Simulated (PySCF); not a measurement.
Isomers of C4H4O4S, one GFN2-xTB conformer each. Single-point energies are computed at PBE0/pcSseg-1 (PySCF, gas phase, no added dispersion term), electronic only.

```
           SMILES  GFN2-xTB relative energy (kcal/mol)
O=S(=O)(O)c1ccoc1                                  0.0
O=S(=O)(O)c1ccco1                                  3.3
```

Conformers: `[O:1]=[S:2](=[O:3])([OH:4])[c:5]1[cH:6][cH:7][o:8][cH:9]1` with O1–S2–O4–H 132°, O1–S2–C5–C6 -159°; `[O:1]=[S:2](=[O:3])([OH:4])[c:5]1[cH:6][cH:7][cH:8][o:9]1` with O1–S2–O4–H -8°, O1–S2–C5–C6 -131°.

Question: What does PBE0/pcSseg-1 give for the same structures?

Answer: 
```json
{"SMILES": "O=S(=O)(O)c1ccoc1", "PBE0/pcSseg-1 E (Eh)": "-853.12792", "PBE0/pcSseg-1 (kcal/mol)": "0.0", "GFN2-xTB (kcal/mol)": "0.0", "point group": "C1"}
{"SMILES": "O=S(=O)(O)c1ccco1", "PBE0/pcSseg-1 E (Eh)": "-853.12389", "PBE0/pcSseg-1 (kcal/mol)": "2.5", "GFN2-xTB (kcal/mol)": "3.3", "point group": "C1"}
```

Both levels put the same isomer lowest. 

Question: Which frontier levels, dipoles and rotational constants go with these structures?

Answer: 
```json
{"SMILES": "O=S(=O)(O)c1ccoc1", "HOMO (eV, PBE0/pcSseg-1)": "-7.61", "LUMO (eV)": "-0.80", "dipole (D)": "3.93", "A, B, C (MHz)": "3281, 1029, 931.7"}
{"SMILES": "O=S(=O)(O)c1ccco1", "HOMO (eV, PBE0/pcSseg-1)": "-7.63", "LUMO (eV)": "-1.06", "dipole (D)": "4.31", "A, B, C (MHz)": "3264, 1082, 965.7"}
```

Question: As an exercise, what shares would exp(−E/RT) give at 298.15 K from these electronic energies alone (no entropy, no degeneracies)?

Answer: RT = 0.592 kcal/mol: O=S(=O)(O)c1ccoc1 98.6 %, O=S(=O)(O)c1ccco1 1.4 %.

Run times: of two timed runs behind this (PBE0/pcSseg-1 NMR shielding; inputs of 13 atoms), the shorter took 21 s of wall time and the longer 24 s, on one thread (processor not recorded).
